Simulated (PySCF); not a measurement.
Isomers of C4H5Cl2F. Level of theory: TDDFT B3LYP/def2-SVPD, vertical, gas phase, core orbitals frozen in the response (PySCF 2.14.0, density-fitted response routines). Geometries: PBE0-D3(BJ)/def2-SVP; one conformer of each isolated species.

A. `FC/C=C/C(Cl)Cl`
B. `FC/C=C\C(Cl)Cl`
C. `F[C@@H]1C[C@H]1C(Cl)Cl`

Lowest singlet levels (six at most, fewer where fewer were computed) with oscillator strengths:

1. 186 nm (f 0.004); 184 nm (f 0.003); 175 nm (f 0.025); 170 nm (f 0.009); 167 nm (f 0.043); 165 nm (f 0.000)
2. 199 nm (f 0.000); 197 nm (f 0.207); 193 nm (f 0.000); 186 nm (f 0.193); 182 nm (f 0.064); 180 nm (f 0.005)
3. 214 nm (f 0.137); 207 nm (f 0.008); 204 nm (f 0.001); 198 nm (f 0.056); 188 nm (f 0.006); 186 nm (f 0.008)

Question: Which spectrum belongs to which structure?

Answer: 1 = C, 2 = A, 3 = B.
- A: S1 at 6.22 eV, HOMO→LUMO+1 (95%); Löwdin shares by element: HOMO carbon 57% or more, chlorine 26% (atoms not listed hold the other 17%); LUMO carbon 52% or more, chlorine 22% (atoms not listed hold the other 26%); HOMO -7.78 and LUMO -1.12 eV; point group Cs, 2 of its 6 listed states under f = 0.0005.
- B: S1 at 5.80 eV, HOMO→LUMO (81%), HOMO-2→LUMO (12%); Löwdin shares by element: HOMO carbon 60% or more, chlorine 22% (atoms not listed hold the other 18%); LUMO carbon 62% or more, chlorine 12% or more (atoms not listed hold the other 26%); HOMO -7.81 and LUMO -1.60 eV.
- C: S1 at 6.65 eV, HOMO→LUMO (92%); Löwdin shares by element: HOMO chlorine 47%, carbon 31% or more (atoms not listed hold the other 22%); LUMO chlorine 64%, carbon 25% or more; HOMO -8.35 and LUMO -0.59 eV.

Cost: 3 timed runs behind this (TDDFT B3LYP/def2-SVPD; inputs of 12 atoms) took 64 to 72 s of wall time each, on one thread (processor not recorded).
